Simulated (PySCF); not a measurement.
PySCF input:

```python
from pyscf import gto, scf, dft

mol = gto.M(
    atom='''
    Mg   -0.00000000   -0.00000000   -0.75643864
    O     0.00000000    0.00000000    1.13465797
    ''',
    basis='def2-tzvpd',
    charge=-1,
    spin=1,
    symmetry='C2v',
    verbose=4,
)

mf = dft.UKS(mol, xc='m062x').density_fit(auxbasis='def2-universal-jkfit')
mf.grids.level = 4
mf.conv_tol = 1e-9
mf.max_cycle = 100
mf.max_memory = 1500
mf.kernel()
if not mf.converged:
    mf = mf.newton()
    mf.kernel(mf.make_rdm1())
mf.analyze()
```

Problem. What final total energy does it print?

Solution. -275.25353 Eh (M06-2X/def2-TZVPD).

This state (charge -1, doublet) is run at the relaxed geometry of the species with charge 0 and multiplicity 3.
